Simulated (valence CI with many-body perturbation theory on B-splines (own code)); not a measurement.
**Forbidden lines of Pa LXXXVI**

Method: relativistic CI+MBPT: four valence electrons over a frozen Dirac-Fock core [He], radial functions for each j: 11 s, 11 p, 9 d, 7 f, 5 g, 2 h, 1 i, with the one-electron correlation potential Σ1, the two-electron term Σ2, the three-electron term Σ3, Breit, model QED; selected CI, second order for the rest (own B-spline code, finite nucleus).

The last digits are not significant, and no measured levels were compared; by estimate large intervals hold to a few tenths of a per cent, small ones and those within an open d or f shell to about a per cent. Among the levels kept, up to 310 cm⁻¹ of a level comes from second order outside the variational space, and about a tenth of that is noise between levels of different J, which matters for small intervals.

Lines 51 to 59 of 59 in falling wavelength, among levels below 22846 eV, chosen from the decays that carry over 1 % of a level's rate. Wavelengths and rates use the calculated energies. Electric multipoles are in the length gauge, E1 and E2 with the static RPA response of the core. S is in atomic units (e²a₀⁴ for E2 and M2, e²a₀⁶ for E3), for M1 in squared Bohr magnetons. Weak lines are less certain than strong ones. Lines between different terms over intervals too small for the method are left out, as are lines whose strength nearly cancels. The highest levels of a list are the least certain.

Levels are named by their leading jj configuration (3d3/2^4 stands for four electrons in 3d with j = 3/2), which in mixed levels can hold well under half, so a name can repeat and another be missing. Letters in brackets count levels of one name in rising energy.

| λ vac (Å) | Upper | Lower | Type | A (s⁻¹) | S (a.u.) |
| --- | --- | --- | --- | --- | --- |
| 0.6662 | (2s^2 2p3/2 3p3/2) J=2 | (2s^2 2p1/2 2p3/2) J=1 | E2 | 2.02e+12 | 1.18e-06 |
| 0.6654 | (2s^2 2p3/2 3p3/2) J=0 | (2s^2 2p1/2 2p3/2) J=2 | E2 | 6.52e+12 | 7.60e-07 |
| 0.6566 | (2s 2p1/2 2p3/2 3p3/2) J=4 | (2s^2 2p1/2 2p3/2) J=2 | M2 | 3.16e+11 | 3.10e-07 |
| 0.6549 | (2s^2 2p3/2 3d5/2) J=4 | (2s^2 2p1/2 2p3/2) J=2 | M2 | 1.27e+11 | 1.23e-07 |
| 0.6544 | (2s^2 2p3/2 3d5/2) J=4 | (2s^2 2p1/2 2p3/2) J=1 | E3 | 5.94e+10 | 8.74e-08 |
| 0.6532 | (2s 2p1/2 2p3/2 3d3/2) J=3 [a] | (2s^2 2p1/2 2p3/2) J=1 | E2 | 2.04e+13 | 1.51e-05 |
| 0.6526 | (2s 2p1/2 2p3/2 3d3/2) J=4 | (2s^2 2p1/2 2p3/2) J=2 | E2 | 2.84e+13 | 2.70e-05 |
| 0.6524 | (2s 2p1/2^2 3d3/2) J=2 | (2s^2 2p1/2^2) J=0 | E2 | 2.99e+13 | 1.58e-05 |
| 0.6425 | (2s 2p1/2^2 3d5/2) J=2 | (2s^2 2p1/2^2) J=0 | E2 | 5.45e+13 | 2.66e-05 |

Run time: the run behind this took 3.1 min on one thread of Arm Neoverse V2. The host was shared, so the time is rough.
